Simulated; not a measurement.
**One arrangement of a pair**

The pair of Br₂ (SMILES BrBr, atoms 1–2) and CH₃I (SMILES CI, atoms 3–7), both closed shells, in one local arrangement (a lower one may exist), relaxed at PBE0-D4/def2-TZVP:

```xyz
7
angstrom
Br -0.5158 -0.6178 -4.2400
Br -0.8880 0.2386 -2.1025
C 0.4592 -0.0646 1.3182
I -1.1746 1.2244 0.8755
H 0.1521 -1.0719 1.0557
H 1.2985 0.2637 0.7135
H 0.6686 0.0276 2.3795
```

Program: an electronic-structure code. Basis: def2-TZVPPD, with def2-QZVPPD for the basis limit. Cores are frozen in the correlated methods. Filled d shells of the heavier atoms are correlated. Core potentials replace the inner electrons of the atoms past krypton. The def2 sets are not built for correlating such inner shells, so the correlated values are less sure here. Extrapolation: Hartree–Fock as exp(−7.88 √X), correlation as X^−2.97. Interaction energies count from these two fragments, frozen as in the pair, with the counterpoise correction; negative means bound.

Question: What is the interaction energy by CCSD(T) at an estimated basis limit (MP2 extrapolated from triple and quadruple zeta, plus CCSD(T) − MP2 in triple zeta)? (An estimate is asked for; the value comes from the calculation.)

Answer: By the calculation: -17.0 kJ/mol. Hartree–Fock alone gives 15.4 kJ/mol at the basis limit, so without correlation the pair would not bind at this distance. Plain CCSD(T) in triple zeta gives -7.7 kJ/mol; the step to the limit is large here, so the limit is uncertain. It counts from the two fragments frozen as in the pair.

Question: Which atoms make the shortest contact between the fragments?

Answer: Br2 and I4, 3.15 Å apart.

Basis-set superposition shift (counterpoise-corrected less uncorrected): CCSD(T) 7.5; MP2 7.4; HF 1.0; PBE0-D4 1.1; wB97M-V 0.9 kJ/mol.

T1 diagnostic: at most 0.009.

For scale, one of the runs: CCSD(T)/def2-TZVPPD, 261 basis functions (an equivalent command: `dft run in.yaml --threads 3 --backend cuda`). Time: 5.5 s of wall clock on 3 CPU threads and a share of one NVIDIA H100; the host was shared. Peak host memory: 0.87 GiB.
